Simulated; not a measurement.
Relaxation path of CH8NSi2 (charge +1) (drawn as [CH2+][Si@@H](N)[SiH3]). Level of theory: PBE-D3(BJ)/def2-TZVP, restricted as run.

```xyz
12

N     -1.2906     1.2771     0.6625
Si     1.7142     0.0531     0.0757
C     -1.1998    -1.4788    -0.4272
Si    -0.4424     0.1985    -0.4857
H     -0.8036     2.2003     0.6250
H     -1.1286     0.8891     1.6186
H      2.3204     1.3920     0.0322
H      2.4064    -0.8343    -0.8704
H      1.8254    -0.4937     1.4360
H     -1.6379    -1.9073    -1.3217
H     -1.2048    -2.0382     0.5017
H     -0.5586     0.7422    -1.8468
```
Charge +1, spin multiplicity 1.

Energy above the end point at the optimiser's evaluations (trial steps that it rejected included):

```
evaluation | kcal/mol
        1 | ############################## 76.12
        2 | ######################### 63.05
        3 | ###################### 55.00
        4 | ################### 48.33
        5 | ################ 40.66
        6 | ########### 28.38
        7 | ###### 14.46
        8 | ## 6.33
        9 | # 2.36
       10 |  0.71
       12 |  0.25
       13 |  0.19
       14 |  0.08
       15 |  0.03
       16 |  0.01
       17 |  0.01
       18 |  0.00
       19 |  0.00
       20 |  0.00
       21 |  0.00
```

Distances along the way (Å):

```
evaluation  Si2–C3
----------  ------
1             3.33
5             2.88
9             1.95
13            1.91
17            1.90
21            1.90
```

Outcome: it rearranges (formed Si2–C3); minimum (C1). Another start of this set ends 1.17 kcal/mol lower at this level (C[SiH2][SiH]=[NH2+]; C1).
